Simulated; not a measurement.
Single points on (MeBe-mu-H)2 (C₂H₈Be₂).

```yaml
crystal:
  periodic: [false, false, false]
  atoms:
    - {symbol: Be, position_ang: [0.334512, 0.214591, 0.923881]}
    - {symbol: Be, position_ang: [-0.332258, -0.197454, -0.928734]}
    - {symbol: C, position_ang: [0.864999, 0.568844, 2.483759]}
    - {symbol: C, position_ang: [-0.862684, -0.568556, -2.484681]}
    - {symbol: H, position_ang: [-0.754543, -0.657279, 0.416227]}
    - {symbol: H, position_ang: [0.755504, 0.675751, -0.420951]}
    - {symbol: H, position_ang: [1.870105, 0.999870, 2.512595]}
    - {symbol: H, position_ang: [0.863053, -0.311488, 3.135232]}
    - {symbol: H, position_ang: [0.196847, 1.298693, 2.958777]}
    - {symbol: H, position_ang: [-0.307824, -1.429621, -2.879468]}
    - {symbol: H, position_ang: [-0.706013, 0.249164, -3.195156]}
    - {symbol: H, position_ang: [-1.921689, -0.842514, -2.521492]}
basis:
  gaussian: {orbitals: def2-SVP, initial_orbitals: start.molden}
hamiltonian: {xc: pbe0, dispersion: d4}
scf: {omitted_lower_state_checks: [starts]}
output: {orbitals: {seedname: orbitals}}
```

The file start.molden holds the orbitals of an earlier run on this structure, at another level or in another basis.

```sh
$ dft run in.yaml --threads 2 --pin off --events-out ev --progress --plain --max-ram 4352MiB
```

Shortened log:

```
Functional definition: PBE0
1048 factors; their error is unknown
mean field evaluation 1: about -3000.6222 eV, gradient 5.3e0 eV
mean field evaluation 2: about -3000.7152 eV, gradient 6.6e-2 eV
mean field evaluation 4: about -3000.6907 eV, gradient 6.9e-5 eV
mean field -3000.69070876 eV, -110.2733496055 hartree, gradient 7.5e-5 eV, S^2 0.000000; 0 other end points of the search recorded, 0 dependent functions left out
reference -3000.69074481 eV, -110.2733509307 hartree; 14, 14 occupied and 72, 72 virtual orbitals, 1048 factors
Total energy: -3000.83056484 eV, -110.2784892219 hartree
Checks for a lower state left out: starts
```

Hardware: 2 threads of Intel Xeon 6975P-C on a shared host. Wall time 0.5 s.

The first input with `gaussian: {orbitals: def2-TZVP, initial_orbitals: start.molden}`, `hamiltonian: {xc: pbe, dispersion: d4}`, `output: {forces: true, orbitals: {seedname: orbitals}}` (abridged; 1.2 s):

```
Functional definition: PBE
mean field -3003.04510869 eV, -110.3598722072 hartree, gradient 7.9e-6 eV, S^2 0.000000
Total energy: -3003.21101463 eV, -110.3659691380 hartree
Atom 0 force    -0.004128    -0.003637    -0.002215 eV/Å
Atom 1 force     0.005265     0.003270     0.001941 eV/Å
Atom 2 force    -0.027585    -0.055881    -0.194986 eV/Å
Atom 3 force     0.034651     0.074275     0.187737 eV/Å
Atom 4 force    -0.036461    -0.032686     0.023652 eV/Å
Atom 5 force     0.036202     0.031853    -0.023320 eV/Å
Atom 6 force     0.201488     0.093812     0.012593 eV/Å
Atom 7 force    -0.007278    -0.175305     0.142928 eV/Å
Atom 8 force    -0.140832     0.151931     0.106788 eV/Å
Atom 9 force     0.115314    -0.182679    -0.088960 eV/Å
Atom 10 force     0.037020     0.160142    -0.152764 eV/Å
Atom 11 force    -0.213658    -0.065093    -0.013394 eV/Å
Dipole moment:    -0.001858    -0.000017     0.000677 e Å
Checks for a lower state left out: starts
```

First input, but with `gaussian: {orbitals: def2-TZVP, initial_orbitals: start.molden}`, `correlation: {method: mp2}` and without the key `hamiltonian` (abridged; 0.7 s):

```
Functional definition: HF
mean field -2985.19396187 eV, -109.7038546616 hartree, gradient 1.2e-6 eV, S^2 0.000000
2 core orbitals not correlated: weight in the atoms' cores, before any rotation towards them, 1.000 or more for the frozen orbitals, at most 0.000 for the correlated occupied ones
second order -13.92723868 eV of doubles, -0.00000000 eV of singles
Total energy: -2999.12120055 eV, -110.2156712429 hartree
Checks for a lower state left out: starts
```

Geometry: PBE0-D4/def2-TZVP.

Correlated methods freeze 2 core orbitals.
